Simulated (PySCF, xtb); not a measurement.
C2H6BrIn, SMILES C[CH2][InH][Br]. One conformer was computed; it need not be the lowest.

Harmonic wavenumbers (cm⁻¹) from GFN2-xTB (xtb 6.7.1) at its own minimum, in rising order: 28, 44, 172, 181, 234, 284, 413, 446, 627, 914, 970, 1056, 1152, 1203, 1385, 1403, 1437, 1480, 1483, 2924, 2931, 2980, 2986, 2993.

What does PBE-D3(BJ)/def2-SVP run with PySCF give at its own minimum? (Estimate from the structure and the level; the computed values follow.)

17, 59, 205, 206, 242, 340, 431, 495, 620, 910, 936, 1028, 1140, 1194, 1347, 1384, 1420, 1426, 1725, 2956, 2991, 3032, 3040, 3059. Paired by order, the mean absolute difference is 39 cm⁻¹ and the zero-point energies are 42.5 and 43.2 kcal/mol.
